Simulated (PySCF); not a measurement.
Isomers of C7H6S. Method: PBE0-D3(BJ)/def2-SVP geometry optimisation, gas phase (PySCF 2.14.0). Energies are electronic, without zero-point or thermal terms, for one conformer each. No frequencies were run at this level. Point groups hold within 0.08 Å.

Task: Order them by energy at this level, lowest first, and give relative energies in kJ/mol.
A. `[S:1]=[CH:2][c:3]1[cH:4][cH:5][cH:6][cH:7][cH:8]1` with S1–C2–C3–C4 180°
B. `C(#CC)c1sccc1`

Result: A (0.0), B (146.0).

As drawn, the lower has a C=S bond, which the higher lacks; the higher has a C≡C bond, which the lower lacks.

| SMILES | E (Eh) | E rel (kJ/mol) | dipole (D) | point group | A, B, C (MHz) |
| --- | --- | --- | --- | --- | --- |
| S=Cc1ccccc1 | -667.76545 | 0.0 | 3.10 | Cs | 5047, 1025, 852.2 |
| CC#Cc1cccs1 | -667.70983 | 146.0 | 0.63 | – | 5234, 912.7, 781.0 |

Cost: of two timed runs behind this (PBE0-D3(BJ)/def2-SVP geometry optimisation; inputs of 14 atoms), the shorter took 42 s of wall time and the longer 54 s, on one thread of Intel Xeon Platinum 8488C (where recorded). Some hosts were shared with other jobs, which can slow a run.
